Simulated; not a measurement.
All-electron atom: Be I in [He] 2s2 (the NIST ground configuration).

Calculated with a radial shooting solver on a logarithmic mesh with Libxc functionals: Dirac Kohn-Sham, PBEsol, spin-unpolarised, spherical densities, point nucleus.

Energy parts (hartree):
total: -14.53518
kinetic: 14.45562
electron-nucleus: -33.52035
Hartree: 7.14193
exchange-correlation: -2.61238

Orbitals (lengths in bohr, moments of r in powers of bohr; <r^-3> diverges for s and p1/2; r(max) is where P^2 peaks):
orbital  occ.  eigenvalue (hartree)  <r^-3>     <r>   <r^4>  r(max)
1s1/2       2              -3.87534       -  0.4221  0.1600  0.2673
2s1/2       2              -0.20371       -   2.615   128.5   2.054
2p1/2       0              -0.07235       -   3.224   408.2   2.323
2p3/2       0              -0.07232  0.2719   3.225   408.5   2.324

The highest occupied level is 2s1/2 at -5.543 eV. The density falls to 0.001 e/bohr^3 at r = 4.14 bohr.

Time and hardware: the calculation behind this took 0.06 s of wall time on one thread (processor not recorded).
